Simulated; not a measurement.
Stepwise reaction of `C[SiH](C)S[SiH2]Cl` with hydrogen chloride, as a gas-phase model of exchange steps in deposition or etching. ΔE in kJ/mol.

Program: an electronic-structure code. Geometries: PBE0-D4/def2-TZVP. ΔE: electronic, gas phase. CCSD(T)/CBS adds triple-zeta CCSD(T) − MP2 to the extrapolated MP2 energy (def2 sets, frozen cores). This one scheme is used for every species. Functionals use def2-TZVPP. B3LYP here is the variant with VWN-RPA as its local correlation; programs differ in this. Each species was taken in one conformer, which may not be the lowest.

```csv
step,reaction,PBE-D4,B3LYP-D4,ωB97M-V,CCSD(T)/CBS
2,`C[SiH](Cl)S[SiH2]Cl` + HCl → `Cl[SiH2]S[SiH](Cl)Cl` + CH₄,-88.9,-92.1,-88.7,-87.7
```

Problem. Give the row of step 1, `C[SiH](C)S[SiH2]Cl` + HCl → `C[SiH](Cl)S[SiH2]Cl` + CH₄. (Best estimate.)

Solution. The calculation gave: 
```tsv
step	reaction	PBE-D4	B3LYP-D4	ωB97M-V	CCSD(T)/CBS
1	`C[SiH](C)S[SiH2]Cl` + HCl → `C[SiH](Cl)S[SiH2]Cl` + CH₄	-101.9	-105.9	-104.2	-103.4
```

Problem. By hand: ΔE of the 2 steps together at CCSD(T)/CBS.

Solution. (-103.4) + (-87.7) = -191.1 kJ/mol, or -95.6 kJ/mol a step.

In ΔE each step is higher than the one before. All are downhill at CCSD(T)/CBS. PBE-D4 differs from CCSD(T)/CBS by -1.2 to 1.5 kJ/mol a step. Isolated molecules leave out the surface, adducts and barriers. Largest T1 diagnostic: 0.010.

Wall times of runs on species here (2 to 15 atoms): B97M-V/def2-TZVPP single point (2 runs), 0.7 to 1 s each on 2 threads; PBE0-D4/def2-TZVP relaxation (5 runs), 0.65 to 54 s each on 2 threads, plus one NVIDIA H100 GPU for 3 of the runs. The processor was AMD EPYC 7R13 (where recorded). Some hosts and some GPUs were shared, so the times are rough. The program was a development build.
